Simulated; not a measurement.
Reactions of CH5NOSi (`OC=N[SiH3]`).

Gas-phase electronic energies from the program, PBE0-D4/def2-TZVP geometries. CCSD(T)/CBS adds triple-zeta CCSD(T) − MP2 to the extrapolated MP2 energy (def2 sets, frozen cores). This one scheme is used for every species. Double bonds are as drawn, so ΔE can hold a change between cis and trans. Functionals use def2-TZVPP. def2 core potentials past Kr. For As, Ge, Te outer-core shells are correlated without core-valence functions, which leaves a few kJ/mol of doubt a bond. Scalar relativity is left out up to krypton. Each species was taken in one conformer, which may not be the lowest.

| reaction | PBE0-D4 (kJ/mol) | B2PLYP (kJ/mol) | CCSD(T)/CBS(def2) (kJ/mol) |
| --- | --- | --- | --- |
| `O/C=N/[SiH3]` + HCl → `[SiH3]/N=C/Cl` + H₂O | 42 | 41 | 35 |
| `O/C=N/[SiH3]` + `[CH3][Al]([F])[F]` → `[F][Al]([F])[SiH3]` + `C/N=C/O` | 99 | 115 | 112 |
| `O/C=N/[SiH3]` + `[AsH3]` → `[SiH3][AsH2]` + `N=CO` | 10 | 22 | 16 |
| `O/C=N/[SiH3]` + `C=N[SiH2]N` → `C=N[SiH2]N[SiH3]` + `N=CO` | -6 | -3 | -8 |
| `O/C=N/[SiH3]` + `[OH][AlH2]` → `[AlH2][O]/C=N\[SiH3]` + H₂O | 24 | 26 | 20 |
| `O/C=N/[SiH3]` + `OBS` → `OBS[SiH3]` + `N=CO` | -9 | 2 | -4 |
| `O/C=N/[SiH3]` + `C[SiH](O)F` → `O[SiH](F)[SiH3]` + `C/N=C/O` | 123 | 137 | 136 |
| `O/C=N/[SiH3]` + `C[CH2][GeH3]` → `[SiH3]C[CH2][GeH3]` + `N=CO` | 53 | 61 | 55 |
| `O/C=N/[SiH3]` + `[CH3][AlH][TeH]` → `[CH3][AlH][Te][SiH3]` + `N=CO` | -23 | -8 | -18 |
| `O/C=N/[SiH3]` + `NBO` → `OBN[SiH3]` + `N=CO` | 5 | 6 | 1 |

Largest T1 diagnostic: 0.015, for `[AlH2][O]/C=N\[SiH3]`.

Wall-clock times of runs on species here (2 to 14 atoms): PBE0-D4/def2-TZVPP single point (24 runs), 0.2 to 5.5 s each on 2 to 4 threads, plus one NVIDIA H100 GPU for one of the runs; PBE0-D4/def2-TZVP vibrational analysis (21 runs), 0.8 s to 5 min each on 2 to 4 threads. They ran on various AMD EPYC, Arm Neoverse and Intel Xeon processors (where recorded). Some hosts and some GPUs were shared, so the times are rough. The program was a development build.
